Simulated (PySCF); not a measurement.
PySCF input file for B(H)2(F)(AsH3) (AsBFH5), SMILES BF.[AsH3] (of its parts, which are bonded in the computed structure), neutral, multiplicity 1, HF/def2-TZVPD. The structure is a stationary point at B3LYP-D3(BJ)/def2-SVP.

```python
import numpy as np
from pyscf import gto, scf, dft, lo
from pyscf.data import radii
from pyscf.prop.polarizability import rks as pol

mol = gto.M(
    atom='''
    B     0.66554510   -1.68177600    0.00000000
    H     1.23481980   -1.54452216    1.05971947
    H     1.23481981   -1.54452216   -1.05971946
    F    -0.49836811   -2.34503521   -0.00000000
    As   -0.02932622    0.83965016   -0.00000000
    H    -0.75981613    1.56260724   -1.12441760
    H    -0.75981613    1.56260724    1.12441760
    H     1.17534542    1.76957155    0.00000001
    ''',
    basis='def2-TZVPD',
    charge=0,
    spin=0,
    symmetry=True,
    max_memory=1600,
    verbose=4,
)
mf = scf.RHF(mol).density_fit(auxbasis='def2-universal-jkfit')
mf.conv_tol = 1e-10
mf.max_cycle = 100
mf.kernel()
mf.analyze()

dm = mf.make_rdm1()
dma, dmb = (dm[0], dm[1]) if dm.ndim == 3 else (dm / 2, dm / 2)
S, Zs, sl = mol.intor('int1e_ovlp'), mol.atom_charges(), mol.aoslice_by_atom()[:, 2:]
def atom_sum(d, blocks=sl):
    return np.array([d[p0:p1].sum() for p0, p1 in blocks])
pop = {'Mulliken': (atom_sum(np.diag(dma @ S)), atom_sum(np.diag(dmb @ S)))}
for name, c in (('lowdin', lo.orth_ao(mol, 'lowdin', pre_orth_ao=None)), ('meta_lowdin', lo.orth_ao(mol, 'meta_lowdin'))):
    c = S @ c
    pop[name] = (atom_sum(np.diag(c.T @ dma @ c)), atom_sum(np.diag(c.T @ dmb @ c)))
orbo = mf.mo_coeff[:, mf.mo_occ > 0]
c = S @ lo.vec_lowdin(lo.iao.iao(mol, orbo), S)
ref = lo.iao.reference_mol(mol).aoslice_by_atom()[:, 2:]
pop['IAO'] = (atom_sum(np.diag(c.T @ dma @ c), ref), atom_sum(np.diag(c.T @ dmb @ c), ref))
for name, (a, b) in pop.items():
    print(name, 'charges', (Zs - a - b).round(4), 'spin', (a - b).round(4))
PS, RS = (dma + dmb) @ S, (dma - dmb) @ S
mayer = np.array([[(PS[a:b, c:d] * PS[c:d, a:b].T + RS[a:b, c:d] * RS[c:d, a:b].T).sum() for c, d in sl] for a, b in sl])
c = S @ lo.orth_ao(mol, 'lowdin', pre_orth_ao=None)
wa, wb = c.T @ dma @ c, c.T @ dmb @ c
wiberg = np.array([[2 * (wa[a:b, e:f]**2 + wb[a:b, e:f]**2).sum() for e, f in sl] for a, b in sl])
for i in range(mol.natm):
    for j in range(i):
        if max(mayer[i, j], wiberg[i, j]) > 0.1:
            print(f'bond order {mol.atom_symbol(j)}{j + 1}-{mol.atom_symbol(i)}{i + 1}: Mayer {mayer[i, j]:.3f}, Wiberg (Lowdin) {wiberg[i, j]:.3f}')
# multipoles about the centre of nuclear charge
Zn = np.array([gto.charge(mol.atom_pure_symbol(i)) for i in range(mol.natm)])
O = Zn @ mol.atom_coords() / Zn.sum()
R = mol.atom_coords() - O
with mol.with_common_orig(O):
    r, rr = mol.intor('int1e_r'), mol.intor('int1e_rr').reshape(3, 3, mol.nao, mol.nao)
dip = (Zs @ R - np.einsum('xij,ij->x', r, dma + dmb)) * 2.541746473
q2 = np.einsum('a,ax,ay->xy', Zs, R, R) - np.einsum('xyij,ij->xy', rr, dma + dmb)
quad = (1.5 * q2 - 0.5 * np.trace(q2) * np.eye(3)) * 1.3450342
print('dipole / D', dip.round(4), 'traceless quadrupole (Buckingham) / D A', quad.round(4))
# charges fitted to the electrostatic potential on shells of 1.4 to 2.0 van der Waals radii
rv = radii.VDW[Zn]
leb = dft.LebedevGrid.MakeAngularGrid(50)[:, :3]
pts = np.vstack([p for s in (1.4, 1.6, 1.8, 2.0) for i in range(mol.natm) for p in [mol.atom_coord(i) + s * rv[i] * leb]
                 for p in [p[(np.linalg.norm(p[:, None] - mol.atom_coords(), axis=2) >= s * rv - 1e-6).all(1)]]])
A = 1 / np.linalg.norm(pts[:, None] - mol.atom_coords(), axis=2)
V = A @ Zs - np.hstack([np.einsum('gij,ij->g', mol.intor('int1e_grids', grids=p), dma + dmb) for p in np.array_split(pts, 40)])
n = mol.natm
esp = np.linalg.solve(np.block([[A.T @ A, np.ones((n, 1))], [np.ones((1, n)), np.zeros((1, 1))]]), np.r_[A.T @ V, mol.charge])[:n]
print('ESP charges', esp.round(4))
p = pol.Polarizability(mf)
p.max_cycle_cphf = 60
try:
    alpha = p.polarizability()
except RuntimeError as err:
    print('polarisability failed:', err)
```

It prints:

```
PySCF version 2.14.0

[INPUT] verbose = 4
[INPUT] num. atoms = 8
[INPUT] num. electrons = 52
[INPUT] charge = 0
[INPUT] spin (= nelec alpha-beta = 2S) = 0
[INPUT] symmetry True subgroup None
[INPUT] Mole.unit = angstrom
[INPUT] Symbol           X                Y                Z      unit          X                Y                Z       unit  Magmom
[INPUT]  1 B      0.665545100000  -1.681776000000   0.000000000000 AA    1.257697962546  -3.178096042867   0.000000000000 Bohr   0.0
[INPUT]  2 H      1.234819800000  -1.544522160000   1.059719470000 AA    2.333471235190  -2.918723875722   2.002579567169 Bohr   0.0
[INPUT]  3 H      1.234819810000  -1.544522160000  -1.059719460000 AA    2.333471254087  -2.918723875722  -2.002579548272 Bohr   0.0
[INPUT]  4 F     -0.498368110000  -2.345035210000   0.000000000000 AA   -0.941779237117  -4.431474299362   0.000000000000 Bohr   0.0
[INPUT]  5 As    -0.029326220000   0.839650160000   0.000000000000 AA   -0.055418524069   1.586708842847   0.000000000000 Bohr   0.0
[INPUT]  6 H     -0.759816130000   1.562607240000  -1.124417600000 AA   -1.435844390727   2.952899723863  -2.124841313641 Bohr   0.0
[INPUT]  7 H     -0.759816130000   1.562607240000   1.124417600000 AA   -1.435844390727   2.952899723863   2.124841313641 Bohr   0.0
[INPUT]  8 H      1.175345420000   1.769571550000   0.000000010000 AA    2.221080945562   3.344005587322   0.000000018897 Bohr   0.0

nuclear repulsion = 162.550221221611
point group symmetry = Cs
symmetry origin: [7.26817713e-10 3.63408886e-09 7.26817746e-10]
symmetry axis x: [ 1.00000000e+00 -1.04565392e-09  2.55308502e-09]
symmetry axis y: [-1.04565392e-09 -1.00000000e+00 -2.37115461e-11]
symmetry axis z: [-2.55308502e-09 -2.37115058e-11  1.00000000e+00]
num. orbitals of irrep A' = 113
num. orbitals of irrep A" = 63
number of shells = 70
number of NR pGTOs = 271
number of NR cGTOs = 176
basis = def2-TZVPD
ecp = {}


[settings echo left out]
init E= -2360.31026356103
[...]
MO #120 (A" #43), energy= 2.17558972508375 occ= 0
MO #121 (A' #78), energy= 2.17569524512874 occ= 0
MO #122 (A' #79), energy= 2.21001281073776 occ= 0
MO #123 (A" #44), energy= 2.21147088322842 occ= 0
MO #124 (A' #80), energy= 2.2349981645758 occ= 0
MO #125 (A" #45), energy= 2.24063585730519 occ= 0
MO #126 (A' #81), energy= 2.2912997440445 occ= 0
MO #127 (A" #46), energy= 2.33273147584401 occ= 0
MO #128 (A' #82), energy= 2.33435748152435 occ= 0
MO #129 (A' #83), energy= 2.38829794841014 occ= 0
MO #130 (A' #84), energy= 2.45200265624241 occ= 0
MO #131 (A' #85), energy= 2.58621229827585 occ= 0
MO #132 (A" #47), energy= 2.61131575360986 occ= 0
MO #133 (A' #86), energy= 2.7026137476363 occ= 0
MO #134 (A" #48), energy= 2.71395977103695 occ= 0
MO #135 (A' #87), energy= 2.72306707472026 occ= 0
MO #136 (A' #88), energy= 2.79593962054064 occ= 0
MO #137 (A" #49), energy= 2.79961323438131 occ= 0
MO #138 (A' #89), energy= 2.8282569406707 occ= 0
MO #139 (A" #50), energy= 2.89284368763725 occ= 0
MO #140 (A' #90), energy= 2.93271773923519 occ= 0
MO #141 (A" #51), energy= 2.93499883295739 occ= 0
MO #142 (A' #91), energy= 3.08425748908722 occ= 0
MO #143 (A' #92), energy= 3.17554444865313 occ= 0
MO #144 (A' #93), energy= 3.23222783030294 occ= 0
MO #145 (A" #52), energy= 3.26874416921943 occ= 0
MO #146 (A' #94), energy= 3.36249519602504 occ= 0
MO #147 (A" #53), energy= 3.36758974072383 occ= 0
MO #148 (A' #95), energy= 3.37497622999376 occ= 0
MO #149 (A' #96), energy= 3.4311290070536 occ= 0
MO #150 (A" #54), energy= 3.45646217559331 occ= 0
MO #151 (A" #55), energy= 3.51566304330019 occ= 0
MO #152 (A" #56), energy= 3.60279895515002 occ= 0
MO #153 (A' #97), energy= 3.61684907015804 occ= 0
MO #154 (A' #98), energy= 3.73364939306396 occ= 0
MO #155 (A' #99), energy= 3.86303196390077 occ= 0
MO #156 (A" #57), energy= 4.01081973091243 occ= 0
MO #157 (A' #100), energy= 4.01108628462492 occ= 0
MO #158 (A' #101), energy= 4.13142184577833 occ= 0
MO #159 (A" #58), energy= 4.25454138848533 occ= 0
MO #160 (A' #102), energy= 4.52999035123212 occ= 0
MO #161 (A' #103), energy= 5.28118667540019 occ= 0
MO #162 (A' #104), energy= 6.77245489651082 occ= 0
MO #163 (A' #105), energy= 7.42633052179529 occ= 0
MO #164 (A" #59), energy= 7.42658996095703 occ= 0
MO #165 (A" #60), energy= 7.53108765322925 occ= 0
MO #166 (A' #106), energy= 7.5647280557134 occ= 0
MO #167 (A' #107), energy= 7.71612969898567 occ= 0
MO #168 (A' #108), energy= 7.72877328898851 occ= 0
MO #169 (A" #61), energy= 7.78373874247114 occ= 0
MO #170 (A" #62), energy= 9.1409988551184 occ= 0
MO #171 (A' #109), energy= 9.16426985855662 occ= 0
MO #172 (A' #110), energy= 9.42436800856566 occ= 0
MO #173 (A" #63), energy= 9.47486101553629 occ= 0
MO #174 (A' #111), energy= 9.61416308485708 occ= 0
MO #175 (A' #112), energy= 15.8553063694055 occ= 0
MO #176 (A' #113), energy= 59.5087758727097 occ= 0
 ** Mulliken pop on meta-lowdin orthogonal AOs  **
 ** Mulliken pop  **
pop of  0 B 1s            1.99992
pop of  0 B 2s            0.83217
pop of  0 B 3s            0.00485
pop of  0 B 4s            0.00032
pop of  0 B 5s            0.00045
pop of  0 B 6s            0.00018
pop of  0 B 2px           0.55778
pop of  0 B 2py           0.31461
pop of  0 B 2pz           0.96815
pop of  0 B 3px           0.00860
pop of  0 B 3py           0.00349
pop of  0 B 3pz           0.00723
pop of  0 B 4px           0.00227
pop of  0 B 4py           0.00076
pop of  0 B 4pz           0.00034
pop of  0 B 3dxy          0.00211
pop of  0 B 3dyz          0.00175
pop of  0 B 3dz^2         0.00295
pop of  0 B 3dxz          0.00482
pop of  0 B 3dx2-y2       0.00380
pop of  0 B 4dxy          0.00056
pop of  0 B 4dyz          0.00054
pop of  0 B 4dz^2         0.00061
pop of  0 B 4dxz          0.00040
pop of  0 B 4dx2-y2       0.00082
pop of  0 B 5dxy          0.00058
pop of  0 B 5dyz          0.00091
pop of  0 B 5dz^2         0.00021
pop of  0 B 5dxz          0.00006
pop of  0 B 5dx2-y2       0.00060
pop of  0 B 4f-3          0.00021
pop of  0 B 4f-2          0.00032
pop of  0 B 4f-1          0.00007
pop of  0 B 4f+0          0.00005
pop of  0 B 4f+1          0.00078
pop of  0 B 4f+2          0.00027
pop of  0 B 4f+3          0.00045
pop of  1 H 1s            1.03533
pop of  1 H 2s            0.00359
pop of  1 H 3s            0.00063
pop of  1 H 2px           0.00125
pop of  1 H 2py           0.00052
pop of  1 H 2pz           0.00161
pop of  1 H 3px           0.00113
pop of  1 H 3py           0.00089
pop of  1 H 3pz           0.00062
pop of  2 H 1s            1.03533
pop of  2 H 2s            0.00359
pop of  2 H 3s            0.00063
pop of  2 H 2px           0.00125
pop of  2 H 2py           0.00052
pop of  2 H 2pz           0.00161
pop of  2 H 3px           0.00113
pop of  2 H 3py           0.00089
pop of  2 H 3pz           0.00062
pop of  3 F 1s            1.99999
pop of  3 F 2s            1.77777
pop of  3 F 3s            0.00236
pop of  3 F 4s            0.00106
pop of  3 F 5s            0.00014
pop of  3 F 6s            0.00009
pop of  3 F 2px           1.78022
pop of  3 F 2py           1.84652
pop of  3 F 2pz           1.94674
pop of  3 F 3px           0.00062
pop of  3 F 3py           0.00091
pop of  3 F 3pz           0.00631
pop of  3 F 4px           0.00143
pop of  3 F 4py           0.00135
pop of  3 F 4pz           0.00158
pop of  3 F 5px           0.00063
pop of  3 F 5py           0.00027
pop of  3 F 5pz           0.00019
pop of  3 F 3dxy          0.00350
pop of  3 F 3dyz          0.00031
pop of  3 F 3dz^2         0.00156
pop of  3 F 3dxz          0.00077
pop of  3 F 3dx2-y2       0.00225
pop of  3 F 4dxy          0.00083
pop of  3 F 4dyz          0.00005
pop of  3 F 4dz^2         0.00044
pop of  3 F 4dxz          0.00008
pop of  3 F 4dx2-y2       0.00038
pop of  3 F 5dxy          0.00025
pop of  3 F 5dyz          0.00003
pop of  3 F 5dz^2         0.00011
pop of  3 F 5dxz          0.00005
pop of  3 F 5dx2-y2       0.00010
pop of  3 F 4f-3          0.00015
pop of  3 F 4f-2          0.00002
pop of  3 F 4f-1          0.00003
pop of  3 F 4f+0          0.00003
pop of  3 F 4f+1          0.00009
pop of  3 F 4f+2          0.00001
pop of  3 F 4f+3          0.00006
pop of  4 As 1s           1.99997
pop of  4 As 2s           1.99977
pop of  4 As 3s           1.99909
pop of  4 As 4s           1.49061
pop of  4 As 5s           0.00177
pop of  4 As 6s           0.00239
pop of  4 As 7s           0.00052
pop of  4 As 2px          1.99998
pop of  4 As 2py          1.99998
pop of  4 As 2pz          1.99998
pop of  4 As 3px          1.99988
pop of  4 As 3py          1.99991
pop of  4 As 3pz          1.99988
pop of  4 As 4px          0.89709
pop of  4 As 4py          1.36568
pop of  4 As 4pz          0.89262
pop of  4 As 5px          0.00844
pop of  4 As 5py          0.00361
pop of  4 As 5pz          0.00844
pop of  4 As 6px          0.00190
pop of  4 As 6py          0.00052
pop of  4 As 6pz          0.00191
pop of  4 As 3dxy         1.99989
pop of  4 As 3dyz         1.99991
pop of  4 As 3dz^2        1.99992
pop of  4 As 3dxz         1.99990
pop of  4 As 3dx2-y2      1.99995
pop of  4 As 4dxy         0.00742
pop of  4 As 4dyz         0.00569
pop of  4 As 4dz^2        0.00351
pop of  4 As 4dxz         0.00506
pop of  4 As 4dx2-y2      0.00060
pop of  4 As 5dxy         0.00142
pop of  4 As 5dyz         0.00118
pop of  4 As 5dz^2        0.00031
pop of  4 As 5dxz         0.00078
pop of  4 As 5dx2-y2      0.00024
pop of  4 As 6dxy         0.00020
pop of  4 As 6dyz         0.00034
pop of  4 As 6dz^2        0.00002
pop of  4 As 6dxz         0.00001
pop of  4 As 6dx2-y2      0.00013
pop of  4 As 7dxy         0.00007
pop of  4 As 7dyz         0.00014
pop of  4 As 7dz^2        0.00000
pop of  4 As 7dxz         0.00001
pop of  4 As 7dx2-y2      0.00003
pop of  4 As 4f-3         0.00053
pop of  4 As 4f-2         0.00013
pop of  4 As 4f-1         0.00021
pop of  4 As 4f+0         0.00002
pop of  4 As 4f+1         0.00092
pop of  4 As 4f+2         0.00001
pop of  4 As 4f+3         0.00006
pop of  5 H 1s            1.02277
pop of  5 H 2s            0.00416
pop of  5 H 3s            0.00061
pop of  5 H 2px           0.00103
pop of  5 H 2py           0.00084
pop of  5 H 2pz           0.00235
pop of  5 H 3px           0.00071
pop of  5 H 3py           0.00090
pop of  5 H 3pz           0.00060
pop of  6 H 1s            1.02277
pop of  6 H 2s            0.00416
pop of  6 H 3s            0.00061
pop of  6 H 2px           0.00103
pop of  6 H 2py           0.00084
pop of  6 H 2pz           0.00235
pop of  6 H 3px           0.00071
pop of  6 H 3py           0.00090
pop of  6 H 3pz           0.00060
pop of  7 H 1s            1.02388
pop of  7 H 2s            0.00401
pop of  7 H 3s            0.00062
pop of  7 H 2px           0.00283
pop of  7 H 2py           0.00149
pop of  7 H 2pz           0.00010
pop of  7 H 3px           0.00054
pop of  7 H 3py           0.00094
pop of  7 H 3pz           0.00072
 [note: PySCF takes these on meta-Lowdin orbitals]
 ** Mulliken atomic charges  **
charge of    0B =      0.27603
charge of    1H =     -0.04558
charge of    2H =     -0.04558
charge of    3F =     -0.37927
charge of    4As =      0.29748
charge of    5H =     -0.03397
charge of    6H =     -0.03397
charge of    7H =     -0.03513
Dipole moment(X, Y, Z, Debye):  0.33787,  2.63001,  0.00000
Mulliken charges [ 0.3195 -0.0065 -0.0065 -0.3806 -0.4715  0.1822  0.1822  0.1812] spin [0. 0. 0. 0. 0. 0. 0. 0.]
lowdin charges [-4.445e-01 -8.000e-04 -8.000e-04 -3.830e-02  9.508e-01 -1.573e-01
 -1.573e-01 -1.517e-01] spin [0. 0. 0. 0. 0. 0. 0. 0.]
meta_lowdin charges [ 0.276  -0.0456 -0.0456 -0.3793  0.2975 -0.034  -0.034  -0.0351] spin [0. 0. 0. 0. 0. 0. 0. 0.]
IAO charges [ 0.2993 -0.0526 -0.0526 -0.4078  0.3928 -0.0592 -0.0592 -0.0608] spin [0. 0. 0. 0. 0. 0. 0. 0.]
bond order B1-H2: Mayer 0.983, Wiberg (Lowdin) 0.846
bond order B1-H3: Mayer 0.983, Wiberg (Lowdin) 0.846
bond order H2-H3: Mayer -0.006, Wiberg (Lowdin) 0.124
bond order B1-F4: Mayer 0.999, Wiberg (Lowdin) 2.217
bond order H2-F4: Mayer 0.008, Wiberg (Lowdin) 0.184
bond order H3-F4: Mayer 0.008, Wiberg (Lowdin) 0.184
bond order B1-As5: Mayer 0.189, Wiberg (Lowdin) 0.624
bond order H2-As5: Mayer 0.007, Wiberg (Lowdin) 0.112
bond order H3-As5: Mayer 0.007, Wiberg (Lowdin) 0.112
bond order F4-As5: Mayer -0.009, Wiberg (Lowdin) 0.132
bond order As5-H6: Mayer 0.932, Wiberg (Lowdin) 1.086
bond order As5-H7: Mayer 0.932, Wiberg (Lowdin) 1.086
bond order H6-H7: Mayer -0.014, Wiberg (Lowdin) 0.143
bond order As5-H8: Mayer 0.944, Wiberg (Lowdin) 1.077
bond order H6-H8: Mayer -0.014, Wiberg (Lowdin) 0.142
bond order H7-H8: Mayer -0.014, Wiberg (Lowdin) 0.142
dipole / D [0.3379 2.63   0.    ] traceless quadrupole (Buckingham) / D A [[ 1.6506 -2.3923  0.    ]
 [-2.3923 -4.0927 -0.    ]
 [ 0.     -0.      2.4421]]
ESP charges [ 0.4361 -0.1461 -0.1461 -0.3251  0.2414 -0.0163 -0.0163 -0.0277]
Isotropic polarizability 51.2522347013
Polarizability anisotropy 13.9011520679
```

Self-consistency was reached. The printed polarizability anisotropy (bohr³) is formed from the diagonal elements of the tensor only. In this frame the tensor also has an xy element of −4.94 bohr³, so the full, rotation-invariant anisotropy is larger.

Cost: about 6 core-seconds (a rough figure).
